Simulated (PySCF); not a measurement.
## Ionisation energy of Po by level of theory

Po [Xe] 4f14 5d10 6s2 6p4 (3P) → Po+ [Xe] 4f14 5d10 6s2 6p3 (4S), as a difference of total energies. Calculation: PySCF 2.14, in aug-cc-pwCVDZ-PP with ECP60MDF (6s5p4d1f, 48 functions); a scalar-relativistic core potential. Correlated levels: valence and next inner shell: nothing frozen outside the core potential. The calculations carry no spin-orbit coupling.

```csv
method,ionisation energy (eV)
UHF,7.238
MP2 (valence and next inner shell),7.776
SCS-MP2 (valence and next inner shell),7.748
CCSD (valence and next inner shell),7.783
CCSD(T) (valence and next inner shell),7.814
```

Task: How much does correlation contribute at CCSD(T) (valence and next inner shell)?

Result: 7.814 − (7.238) = 0.576 eV, measured against UHF.

Spin-orbit coupling is strong in these open shells (close to jj coupling). The scalar numbers leave it out and a first-order estimate fails, so it can dominate the gap to the real levels.

Errors of the correlated levels include the incompleteness of this basis.

For comparison: 8.418 eV (measured; NIST Atomic Spectra Database, ionization energies).
